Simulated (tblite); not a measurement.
Compound: C6H3ClN2.
SMILES: `n1ncc(Cl)c(c1)C#C`

Computed with GFN2-xTB (tblite): harmonic, unscaled wavenumbers at the GFN2-xTB geometry, gas phase. This tight-binding method is rough: wavenumbers can miss measured ones by several per cent, in bad cases by 10 to 20.

Harmonic wavenumbers (cm⁻¹): 102.8, 105.1, 166.3, 249.6, 292.5, 357.3, 417.0, 484.2, 517.7, 534.6, 665.3, 670.4, 703.4, 722.5, 820.2, 863.3, 900.1, 1063.4, 1094.3, 1185.6, 1213.9, 1242.2, 1321.3, 1407.4, 1471.2, 1514.4, 2248.9, 3081.4, 3087.3, 3393.2.

A = 2009, B = 1403, C = 826.1 MHz; mass 137.998 u (most abundant isotopes); point group Cs, symmetry number 1.

Problem. Zero-point energy?

Solution. Half the sum of the wavenumbers: 15948 cm⁻¹ = 45.60 kcal/mol.

Problem. What is S at 298.15 K and 1 bar for an ideal gas of classical rigid rotors and harmonic oscillators?

Solution. Translation 40.70, rotation 29.31, vibration 18.44: S = 88.5 cal/(mol K).

Problem. And Cp and H(298.15 K) − H(0)?

Solution. Cp = 30.49 cal/(mol K), of which vibrations give 22.54 (their classical limit is 30 R = 59.6); H(298.15 K) − H(0) = 5.55 kcal/mol without the zero-point energy, 3.18 from vibrations.

Problem. Blend soft modes into free rotors: weight 1/[1 + (100 cm⁻¹/ν̃)⁴] for the oscillator and the rest for a rotor with moment μB/(μ + B), μ = h/(8π²ν), B = 10⁻⁴⁴ kg m². What vibrational entropy results?

Solution. 17.93 cal/(mol K) in place of 18.44, which changes −T·S at 298.15 K by +0.15 kcal/mol.

Problem. Which modes carry the vibrational entropy at 298.15 K?

Solution. 102.8 cm⁻¹: 3.40; 105.1 cm⁻¹: 3.36; 166.3 cm⁻¹: 2.48; 249.6 cm⁻¹: 1.73; 292.5 cm⁻¹: 1.46; 357.3 cm⁻¹: 1.13 cal/(mol K); the other 24 give 4.88 together.

Problem. What must be added to the electronic energy to get the Gibbs energy at 298.15 K and 1 bar?

Solution. ZPE + [H(298.15 K) − H(0)] − T·S = 45.60 + 5.55 − 26.38 = 24.77 kcal/mol.

Problem. How do the functions run with temperature in this model?

Solution. 
```
T (K)  S (cal/(mol K))  Cp (cal/(mol K))  H − H(0) (kcal/mol)  G − H(0) (kcal/mol)  ln q(vib)
  100             65.3              14.5                 1.06                -5.47       0.66
  200             77.9              22.8                 2.93               -12.65       2.20
  300             88.7              30.6                 5.61               -20.99       3.95
  500            107.3              42.3                12.99               -40.64       7.60
  800            129.5              52.0                27.32               -76.31      12.82
 1000            141.6              55.7                38.11              -103.45      15.98
```

q(vib) and H(0) count from the zero-point level.

Hindered rotation and anharmonicity are outside this model.
